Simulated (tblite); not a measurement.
Compound: C2H14N2OSi3.
Z-matrix (Å and degrees, GFN2-xTB geometry), rows numbered from 1:
```
C 
N   1  1.4426
Si  2  1.7335  1  123.01
C   3  1.9009  2  107.57  1    61.91
Si  4  1.9035  3  115.02  2   168.82
O   5  1.6147  4  112.18  3    62.17
Si  3  2.3208  2  113.72  1   -61.77
N   7  1.7497  3  106.36  2  -173.40
H   1  1.0874  2  108.79  3   -39.46
H   1  1.0978  2  112.89  3    80.60
H   1  1.0922  2  110.14  3  -158.17
H   2  1.0084  1  110.94  3  -145.46
H   3  1.4784  2  100.46  1   177.17
H   4  1.0913  3  109.31  2   -69.38
H   4  1.0892  3  109.05  2    46.14
H   5  1.4698  4  108.25  3   -60.37
H   5  1.4612  4  111.18  3   177.19
H   6  0.9745  5  121.12  4   -45.65
H   7  1.4816  3  115.20  2   -49.46
H   7  1.4718  3  117.74  2    73.70
H   8  1.0088  7  116.87  3    59.16
H   8  1.0089  7  117.29  3  -169.77
```

Method: GFN2-xTB as coded in tblite; computed harmonic values from a numerical Hessian at the method's own geometry, unscaled. Against measured fundamentals such values can be off by several per cent, at times by over 20. Modes of hydrogen on silicon can be 10 to 20 % off. One conformer, not necessarily the lowest.

Harmonic wavenumbers (cm⁻¹): 43.5, 52.0, 66.0, 98.5, 131.4, 140.3, 148.0, 151.7, 198.6, 212.6, 260.9, 312.0, 336.4, 406.1, 428.1, 490.8, 521.3, 559.7, 586.0, 601.2, 639.2, 649.4, 669.4, 696.4, 707.6, 719.5, 767.0, 784.3, 792.8, 818.3, 822.6, 834.9, 845.4, 939.2, 964.6, 1016.3, 1061.4, 1111.4, 1130.6, 1155.9, 1366.7, 1422.6, 1459.4, 1493.8, 1505.7, 1533.7, 2083.3, 2106.1, 2181.4, 2192.3, 2273.8, 2880.0, 2960.7, 2967.7, 2991.2, 3030.4, 3171.6, 3447.4, 3456.9, 3485.1.

A = 1369, B = 826.6, C = 570.0 MHz; mass 166.041 u (most abundant isotopes); point group C1, symmetry number 1.

Question: Zero-point energy?

Answer: Half the sum of the wavenumbers: 35441 cm⁻¹ = 101.33 kcal/mol.

Question: What is S at 298.15 K and 1 bar for an ideal gas of classical rigid rotors and harmonic oscillators?

Answer: Translation 41.26, rotation 30.59, vibration 45.65: S = 117.5 cal/(mol K).

Question: And Cp and H(298.15 K) − H(0)?

Answer: Cp = 53.20 cal/(mol K), of which vibrations give 45.25 (their classical limit is 60 R = 119.2); H(298.15 K) − H(0) = 9.43 kcal/mol without the zero-point energy, 7.06 from vibrations.

Question: What must be added to the electronic energy to get the Gibbs energy at 298.15 K and 1 bar?

Answer: ZPE + [H(298.15 K) − H(0)] − T·S = 101.33 + 9.43 − 35.03 = 75.73 kcal/mol.

Question: How do the functions run with temperature in this model?

Answer: 
```
 T (K)  S (cal/(mol K))  Cp (cal/(mol K))  H − H(0) (kcal/mol)  G − H(0) (kcal/mol)  ln q(vib)
    50             62.9              16.7                 0.57                -2.57       0.89
   100             77.3              25.2                 1.63                -6.09       2.88
373.15            130.4              62.0                13.76               -34.90      14.01
   500            150.2              73.6                22.39               -52.72      18.84
   750            183.2              88.9                42.85               -94.55      27.60
  1000            210.3              99.0                66.42              -143.84      35.39
```

q(vib) and H(0) count from the zero-point level.

Hindered rotation and anharmonicity are outside this model. Other conformers, if any are populated, would add a mixing term that is left out. The structure is chiral; the term R ln 2 for an equal mix with its mirror image is left out.

The GFN2-xTB harmonic vibrations run behind this (22 atoms in its input) needed 1.2 s of wall time on one thread of Arm Neoverse V2. The host was shared with other jobs.
